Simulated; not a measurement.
Consider the ligand exchange at the Si–F bond: `N[Si]F` + `CNC` → `CN(C)[Si]N` + H–F.

Computed with an electronic-structure code on PBE0-D4/def2-TZVP structures; ΔE is electronic, products minus reactants. CCSD(T)/CBS adds triple-zeta CCSD(T) − MP2 to the extrapolated MP2 energy (def2 sets, frozen cores). This one scheme is used for every species. DFT in def2-TZVPP. One conformer a species, not always the lowest.

`N[Si]F`:

```xyz
5

N     0.474    0.141   -0.332
Si   -0.863   -0.882   -0.087
F    -1.444   -0.199    1.265
H     0.728    0.916    0.264
H     1.105    0.024   -1.110
```

`CNC`:

Z-matrix (Å, degrees):
```
C
N 1 1.445
H 1 1.094 2 109.4
H 1 1.092 2 110.0 3 117.9
H 1 1.104 2 114.0 3 -120.2
C 2 1.445 1 112.8 3 65.3
H 2 1.011 1 109.8 3 -171.9
H 6 1.104 2 114.0 1 54.9
H 6 1.094 2 109.4 1 -65.3
H 6 1.092 2 110.0 1 176.8
```

`CN(C)[Si]N`:

```xyz
13

C    -0.294   -0.081   -1.167
N    -0.177    0.294    0.219
C    -0.872    1.526    0.517
Si    0.665   -0.478    1.512
N     1.430   -1.802    0.729
H     0.230    0.625   -1.825
H     0.111   -1.077   -1.348
H    -1.347   -0.098   -1.476
H    -0.764    1.768    1.577
H    -0.471    2.366   -0.066
H    -1.943    1.444    0.291
H     1.458   -2.045   -0.249
H     1.974   -2.441    1.287
```

H–F:

Cartesian coordinates in Å:
```
F -0.433 0.152 -0.039
H 0.433 -0.152 0.039
```

```json
{"level": "PBE0", "ΔE (kcal/mol)": "19.0"}
{"level": "CAM-B3LYP", "ΔE (kcal/mol)": "22.3"}
{"level": "HF/def2-SVP", "ΔE (kcal/mol)": "22.9"}
{"level": "SCS-MP2/def2-TZVPP", "ΔE (kcal/mol)": "17.9"}
```

Question: What does CCSD(T)/CBS give? (Best estimate.)

Answer: Computed: +17.4 kcal/mol. The listed levels differ from it by 1.6, 4.9, 5.5, 0.5 kcal/mol.

Largest T1 diagnostic among the species: 0.014.

The D4 term adds −3.7 kcal/mol with B3LYP and −2.0 kcal/mol with PBE0; it sums over pairs of atoms, weighted by their polarisabilities, and B3LYP, whose exchange is more repulsive, gets the larger term. In def2-TZVPP, CCSD(T) changes the Hartree–Fock value by −7.8 kcal/mol (the triples alone add −1.4 kcal/mol) and MP2 changes it by −9.3 kcal/mol.

B3LYP here is the variant with VWN-RPA as its local correlation; programs differ in this.

CCSD(T)/CBS has its own doubt, a few kJ/mol and more with outer-core shells, so smaller differences from it don't rank the levels.

Wall times of runs on species here (2 to 13 atoms): CCSD(T)/def2-SVP single point (4 runs), 0.15 to 9 s each; PBE0-D4/def2-TZVPP single point (4 runs), 0.15 to 4 s each; PBE0-D4/def2-TZVP relaxation (4 runs), 0.76 to 41 s each; CCSD(T)/def2-TZVPP single point (4 runs), 0.25 s to 4.5 min each; PBE0-D4/def2-TZVP vibrational analysis (4 runs), 1.2 s to 3.4 min each. They ran on 2 to 4 threads of Arm Neoverse V1 (where recorded). Some hosts were shared, so the times are rough. The program was a development build.
